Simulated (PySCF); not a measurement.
**Broadened absorption spectrum of (OMe)3Hf-NH-SiH3**

(OMe)3Hf-NH-SiH3, C₃H₁₃HfNO₃Si (singlet state).
Bonds: Hf1–O2, Hf1–O4, Hf1–O6, Hf1–N8, O2–C3, O4–C5, O6–C7, N8–Si9. Hydrogens: H10, H11, H12 on C3; H13, H14, H15 on C5; H16, H17, H18 on C7; H19 on N8; H20, H21, H22 on Si9.

Level of theory: PySCF, TDDFT CAM-B3LYP/def2-SVPD, vertical, gas phase, core orbitals frozen in the response, def2 core potentials past Kr. Isolated species at its PBE0-D3(BJ)/def2-SVP geometry, gas phase. Spin–orbit coupling is left out.

Computed states:

```json
{"state": "S1", "E (eV)": "5.95", "f": "0.011"}
{"state": "S2", "E (eV)": "6.47", "f": "0.0045"}
{"state": "S3", "E (eV)": "6.81", "f": "0.0000"}
{"state": "S4", "E (eV)": "6.94", "f": "0.0037"}
{"state": "S5", "E (eV)": "7.06", "f": "0.011"}
{"state": "S6", "E (eV)": "7.12", "f": "0.0051"}
{"state": "S7", "E (eV)": "7.17", "f": "0.0000"}
{"state": "S8", "E (eV)": "7.26", "f": "0.0073"}
{"state": "S9", "E (eV)": "7.30", "f": "0.0097"}
{"state": "S10", "E (eV)": "7.32", "f": "0.0002"}
```

Each state is given a Gaussian of 0.25 eV full width at half maximum, with ε(max) = 2.175×10⁸ f / Δν̃ (Δν̃ the width in cm⁻¹). The cross-section is σ = 3.8235×10⁻²¹ ε cm², given in Mb (10⁻¹⁸ cm²). The width is an assumption, not a result. The curve ends short of the highest state used, and states not computed would add to its high-energy end.

Question: Give the broadened spectrum and its maxima.

Answer: 
```csv
E (eV),σ (Mb)
5.58,0.01
5.60,0.02
5.63,0.05
5.65,0.09
5.68,0.19
5.71,0.37
5.73,0.55
5.76,0.95
5.79,1.52
5.81,1.98
5.84,2.76
5.87,3.56
5.89,4.03
5.92,4.54
5.95,4.72
5.97,4.64
6.00,4.23
6.03,3.56
6.05,3.03
6.08,2.23
6.11,1.52
6.13,1.13
6.16,0.69
6.19,0.42
6.21,0.32
6.24,0.28
6.27,0.35
6.29,0.45
6.32,0.67
6.35,0.96
6.37,1.17
6.40,1.48
6.43,1.73
6.45,1.83
6.48,1.87
6.51,1.76
6.53,1.62
6.56,1.34
6.59,1.03
6.61,0.83
6.64,0.57
6.67,0.40
6.69,0.34
6.72,0.34
```

Maxima: 208 nm (5.95 eV), ε about 1200, made up of S1 (100%); 192 nm (6.47 eV), ε about 490, made up of S2 (100%) (ε in L mol⁻¹ cm⁻¹; maxima over ε = 5, shares over 10%). At its high-energy end, 6.72 eV, the curve is still rising (ε about 89, from S2 and S4).

Question: Coming from long wavelengths, where does ε first pass 100 L mol⁻¹ cm⁻¹?

Answer: At about 217 nm (5.71 eV), 0.24 eV below S1.

Question: On this curve, what absorbance would a 10⁻³ mol/L sample give at 222 nm over a 1 cm path?

Answer: 222 nm is 5.585 eV, where ε is about 3.3 L mol⁻¹ cm⁻¹, so A = ε c l ≈ 0.0033 (Beer–Lambert, with the gas-phase spectrum and the assumed width).

Question: What would ε be at 5.95 eV, the highest of these maxima, with half the width (0.125 eV)?

Answer: About 2470 L mol⁻¹ cm⁻¹ against 1240, a factor of about 2.00; a lone state at its own centre would give exactly 2.

Timing: the TDDFT CAM-B3LYP/def2-SVPD run behind this (22 atoms in its input) needed 3.8 min (wall time) on one thread of Arm Neoverse V1, with a peak memory of 1.9 GiB. The host was shared, so the time is rough.
